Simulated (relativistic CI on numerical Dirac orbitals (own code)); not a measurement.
Inner-shell lines of Br XII

These numbers are calculated, not measured: Dirac-Coulomb-Breit CI, KLI orbitals optimised for each configuration, QED by a radiative potential, valence Slater integrals scaled by 0.85 (own radial code, finite nucleus).

Configuration list (outside the closed core 1s2 2s2 3s2 3p6): 2p6 3d6, 2p5 3d7, 2p5 3d6 4s. Levels of other configurations are missing.

The table holds the strongest lines. The upper levels have an inner-shell vacancy. Auger decay, open to those above the ionisation limit, is not computed, and radiative decays to configurations outside the model are missing too. Absolute energies can be off by a few tenths of a per cent, so close lines can change order. LS names give the leading component, which can be well under half, for lower levels too. Brackets number the levels in order of energy.

| λ (Å) | Upper | Lower | A (s⁻¹) | gA (s⁻¹) |
| --- | --- | --- | --- | --- |
| 8.23396 | 2p5 3d7 1G°_4 [96] | 2p6 3d6 1G_4 [32] | 1.40e+13 | 1.26e+14 |
| 8.23382 | 2p5 3d7 1D°_2 [104] | 2p6 3d6 1D_2 [33] | 2.69e+13 | 1.35e+14 |
| 8.22732 | 2p5 3d7 1G°_4 [74] | 2p6 3d6 1G_4 [22] | 1.36e+13 | 1.23e+14 |
| 8.22473 | 2p5 3d7 1I°_6 [72] | 2p6 3d6 1I_6 [18] | 1.34e+13 | 1.74e+14 |
| 8.22459 | 2p5 3d7 1H°_5 [60] | 2p6 3d6 3H_5 [8] | 1.08e+13 | 1.19e+14 |
| 8.2175 | 2p5 3d7 3H°_6 [66] | 2p6 3d6 3H_6 [6] | 2.08e+13 | 2.70e+14 |
| 8.21699 | 2p5 3d7 3F°_4 [67] | 2p6 3d6 3H_4 [7] | 2.37e+13 | 2.13e+14 |
| 8.21173 | 2p5 3d7 5D°_4 [48] | 2p6 3d6 5D_4 [1] | 1.59e+13 | 1.43e+14 |
| 8.21083 | 2p5 3d7 3F°_4 [99] | 2p6 3d6 3F_4 [28] | 1.25e+13 | 1.13e+14 |
| 8.21012 | 2p5 3d7 3F°_3 [100] | 2p6 3d6 3F_4 [28] | 1.85e+13 | 1.30e+14 |
| 8.20943 | 2p5 3d7 3D°_3 [81] | 2p6 3d6 3G_4 [16] | 1.59e+13 | 1.11e+14 |
| 8.20884 | 2p5 3d7 3H°_5 [71] | 2p6 3d6 3H_6 [6] | 2.38e+13 | 2.62e+14 |
| 8.20782 | 2p5 3d7 1I°_6 [72] | 2p6 3d6 3H_6 [6] | 7.35e+12 | 9.55e+13 |
| 8.20768 | 2p5 3d7 3G°_3 [76] | 2p6 3d6 3F_4 [10] | 2.01e+13 | 1.41e+14 |
| 8.20715 | 2p5 3d7 3G°_4 [80] | 2p6 3d6 3G_5 [13] | 1.42e+13 | 1.27e+14 |
| 8.20694 | 2p5 3d7 3D°_2 [102] | 2p6 3d6 3F_3 [30] | 3.08e+13 | 1.54e+14 |
| 8.20353 | 2p5 3d7 5P°_3 [54] | 2p6 3d6 5D_4 [1] | 2.93e+13 | 2.05e+14 |
| 8.20236 | 2p5 3d7 1F°_3 [105] | 2p6 3d6 1G_4 [32] | 3.06e+13 | 2.14e+14 |
| 8.20234 | 2p5 3d7 5P°_2 [59] | 2p6 3d6 5D_3 [2] | 2.06e+13 | 1.03e+14 |
| 8.2009 | 2p5 3d7 3G°_3 [93] | 2p6 3d6 1G_4 [22] | 1.42e+13 | 9.96e+13 |
| 8.1967 | 2p5 3d7 1H°_5 [92] | 2p6 3d6 1I_6 [18] | 4.16e+13 | 4.58e+14 |
| 8.19331 | 2p5 3d7 3F°_4 [83] | 2p6 3d6 3H_5 [8] | 3.63e+13 | 3.27e+14 |
| 8.18306 | 2p5 3d7 1F°_3 [89] | 2p6 3d6 3H_4 [7] | 3.92e+13 | 2.74e+14 |
| 8.00366 | 2p5 3d7 3D°_3 [129] | 2p6 3d6 3F_4 [28] | 1.87e+13 | 1.31e+14 |
| 7.99492 | 2p5 3d7 1G°_4 [138] | 2p6 3d6 1G_4 [32] | 1.53e+13 | 1.38e+14 |
| 7.99417 | 2p5 3d7 3F°_4 [114] | 2p6 3d6 3G_5 [13] | 1.25e+13 | 1.12e+14 |
| 7.99233 | 2p5 3d7 3G°_5 [110] | 2p6 3d6 3H_6 [6] | 1.37e+13 | 1.50e+14 |
| 7.98576 | 2p5 3d7 1I°_6 [122] | 2p6 3d6 1I_6 [18] | 1.39e+13 | 1.80e+14 |
| 7.9828 | 2p5 3d7 3D°_3 [140] | 2p6 3d6 1G_4 [32] | 1.84e+13 | 1.29e+14 |
| 7.97468 | 2p5 3d7 3F°_4 [131] | 2p6 3d6 1G_4 [22] | 1.44e+13 | 1.29e+14 |
| 7.96975 | 2p5 3d7 3F°_4 [125] | 2p6 3d6 3F_4 [10] | 1.20e+13 | 1.08e+14 |
| 7.96894 | 2p5 3d7 1F°_3 [133] | 2p6 3d6 1G_4 [22] | 2.11e+13 | 1.48e+14 |
| 7.96857 | 2p5 3d7 3H°_5 [124] | 2p6 3d6 3H_5 [8] | 1.18e+13 | 1.29e+14 |
| 7.96762 | 2p5 3d7 3H°_5 [124] | 2p6 3d6 3H_6 [6] | 1.33e+13 | 1.46e+14 |
| 7.96357 | 2p5 3d7 3G°_5 [134] | 2p6 3d6 1I_6 [18] | 2.79e+13 | 3.06e+14 |

Time and hardware: the run behind this needed 1.8 s on one thread (processor not recorded).
